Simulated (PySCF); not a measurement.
## Highest orbital energy against ionisation energy along the noble gases

Calculated with PySCF 2.14, no spin-orbit coupling. Each cell gives −ε(HOMO) / ΔSCF in eV; NIST values include spin-orbit coupling, (s) semi-empirical, (t) theoretical.

| species | UHF | LDA | PBE | PBE0 | r2SCAN | NIST (lowest levels) |
| --- | --- | --- | --- | --- | --- | --- |
| Ne(2+) (aug-cc-pVQZ, non-relativistic) | 64.133 / 61.837 | 52.163 / 63.648 | 52.560 / 63.889 | 55.760 / 63.739 | 53.416 / 63.625 | 63.423 |
| Ar(2+) (aug-cc-pV(Q+d)Z, non-relativistic) | 40.448 / 39.401 | 34.122 / 40.861 | 34.172 / 40.730 | 36.026 / 40.729 | 34.616 / 40.702 | 40.735 ± 0.012 (s) |
| Kr(2+) (aug-cc-pVQZ-PP with ECP10MDF, ECP) | 35.154 / 34.334 | 29.909 / 35.729 | 29.801 / 35.432 | 31.418 / 35.474 | 30.285 / 35.577 | 35.838 ± 0.02 |
| Xe(2+) (aug-cc-pVQZ-PP with ECP28MDF, ECP) | 30.052 / 29.370 | 25.893 / 30.820 | 25.719 / 30.478 | 27.074 / 30.501 | 26.071 / 30.523 | 31.05 ± 0.04 (s) |
| Rn(2+) (aug-cc-pVQZ-PP with ECP60MDF, ECP) | 28.156 / 27.526 | 24.401 / 29.038 | 24.177 / 28.667 | 25.440 / 28.673 | 24.460 / 28.603 | 29.4 ± 1 (s) |

Task: How far is −ε(HOMO) from ΔSCF on average for each method, and why?

Result: UHF 1.09 eV; LDA -6.72 eV; PBE -6.55 eV; PBE0 -4.68 eV; r2SCAN -6.04 eV. Hartree-Fock orbital energies lack relaxation and so exceed the ΔSCF value; semilocal functionals have convex E(N) from self-interaction, so their HOMO lies far too high; exact exchange moves hybrids part of the way back.

Timing: 3 of the runs behind this (PySCF) needed 11 to 23 s of wall time each, on one thread of Arm Neoverse V1. The hosts were shared with other jobs. Work shared with other runs, such as the integrals, isn't counted.
